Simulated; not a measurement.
Values are calculated unless marked as measured or tabulated.
The rutherfordium ion Rf2+, configuration [Hg] 5f14 6p5 7s2 6f1 (not the ground configuration). Level of theory: scalar-relativistic Kohn-Sham, exchange-only LDA, spin-polarised, spherical densities, finite nucleus; open shells are filled with parallel spins first (spin-orbit coupling, left out, can overturn this in heavy ions); Fermi nuclear charge, rms radius 5.95 fm (estimated from 0.836 A^(1/3) + 0.57 fm) (a radial shooting solver on a logarithmic mesh with Libxc functionals).

Local quantities along the radius. ELF = 1/(1 + alpha^2) is the electron localisation function; alpha = (tau - tau_W)/tau_unif compares the Pauli kinetic energy density with that of the uniform gas (summed over spins); 4 pi r^2 rho is in e/bohr; -r V(r) is the screened charge that the Kohn-Sham potential of spin up presents (atomic units). tau is taken from the large components.

r (bohr),ELF,alpha,4 pi r^2 rho,-r V(r)
0.001299,0.999,0.02315,57.43,103.0
0.001818,0.999,0.03124,79.89,102.5
0.002524,0.998,0.04509,105.5,102.0
0.003532,0.995,0.07254,131.9,101.2
0.004904,0.983,0.1306,151.4,100.1
0.006862,0.929,0.2758,157.4,98.73
0.009526,0.715,0.6317,147.7,96.92
0.01333,0.387,1.258,135.5,94.51
0.0185,0.378,1.284,146.9,91.49
0.02589,0.648,0.7363,188.6,87.56
0.03594,0.745,0.5855,212.3,82.78
0.0503,0.490,1.020,182.6,76.83
0.06982,0.384,1.268,173.2,69.95
0.09771,0.681,0.6845,208.8,61.84
0.1356,0.515,0.9699,168.1,53.13
0.1898,0.402,1.219,141.3,43.71
0.2635,0.709,0.6406,153.3,34.56
0.3687,0.384,1.266,80.33,26.09
0.5118,0.492,1.016,59.15,18.80
0.7162,0.606,0.8071,49.73,12.50
0.9942,0.473,1.055,27.03,8.148
1.391,0.444,1.120,11.80,5.506
1.931,0.216,1.905,3.834,4.068
2.703,0.234,1.808,1.433,3.277
3.752,0.079,3.418,0.5625,2.867
5.25,0.022,6.606,0.2320,2.648
7.288,0.011,9.603,0.08834,2.478
10.2,0.001,30.98,0.01079,2.257
14.16,0.000,289.9,0.0002717,2.084

On this mesh the ELF has minima near r = 0.016, 0.059, 0.16, 0.44, 2.3 bohr, which separate the shells, and maxima near 0.036 (0.74), 0.098 (0.68), 0.26 (0.71), 0.61 (0.64), 2.7 (0.23).

Cost: the calculation behind this took 0.31 s on one thread of Intel Xeon 6975P-C. The host was shared, so the time is rough.
